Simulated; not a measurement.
Sg4+, configuration [Rn] 5f14 6d2. Method: Dirac Kohn-Sham, SOGGA, spin-unpolarised, spherical densities, finite nucleus; open shells fill j = l - 1/2 first; Fermi nuclear charge, rms radius 5.97 fm (estimated from 0.836 A^(1/3) + 0.57 fm); computed with a radial shooting solver on a logarithmic mesh with Libxc functionals.

Unscreened Slater integrals over Kohn-Sham orbitals (eV). Large and small components are both included. Empty in this configuration: 7s1/2.

integral,value
"F0(6d3/2,6d3/2)",13.347
"F2(6d3/2,6d3/2)",7.2301
"F0(6d3/2,5f7/2)",16.385
"F2(6d3/2,5f7/2)",5.2984
"G3(6d3/2,5f7/2)",1.9605
"G5(6d3/2,5f7/2)",1.5294
"F0(6d3/2,5f5/2)",16.444
"F2(6d3/2,5f5/2)",5.1729
"G1(6d3/2,5f5/2)",2.1873
"G3(6d3/2,5f5/2)",1.8303
"F0(6d3/2,6p3/2)",14.887
"F2(6d3/2,6p3/2)",7.6686
"G1(6d3/2,6p3/2)",9.1621
"G3(6d3/2,6p3/2)",5.7628
"F0(6d3/2,7s1/2)",11.130
"G2(6d3/2,7s1/2)",3.7756
"F0(5f7/2,5f7/2)",28.275
"F2(5f7/2,5f7/2)",14.227
"F4(5f7/2,5f7/2)",9.3896
"F6(5f7/2,5f7/2)",6.9368
"F0(5f7/2,5f5/2)",28.641
"F2(5f7/2,5f5/2)",14.410
"F4(5f7/2,5f5/2)",9.5136
"G2(5f7/2,5f5/2)",14.376
"G4(5f7/2,5f5/2)",9.4951
"G6(5f7/2,5f5/2)",7.0174
"F0(5f7/2,6p3/2)",20.275
"F2(5f7/2,6p3/2)",8.2129
"G2(5f7/2,6p3/2)",4.3149
"G4(5f7/2,6p3/2)",3.3508
"F0(5f7/2,7s1/2)",12.587
"G3(5f7/2,7s1/2)",0.72473
"F0(5f5/2,5f5/2)",29.023
"F2(5f5/2,5f5/2)",14.614
"F4(5f5/2,5f5/2)",9.6556
"F0(5f5/2,6p3/2)",20.388
"F2(5f5/2,6p3/2)",8.0859
"G2(5f5/2,6p3/2)",4.0572
"G4(5f5/2,6p3/2)",3.1816
"F0(5f5/2,7s1/2)",12.619
"G3(5f5/2,7s1/2)",0.69755
"F0(6p3/2,6p3/2)",17.351
"F2(6p3/2,6p3/2)",9.5461
"F0(6p3/2,7s1/2)",11.823
"G1(6p3/2,7s1/2)",1.8462
"F0(7s1/2,7s1/2)",9.9966

Timing: the run behind this needed 0.3 s on one thread (processor not recorded).
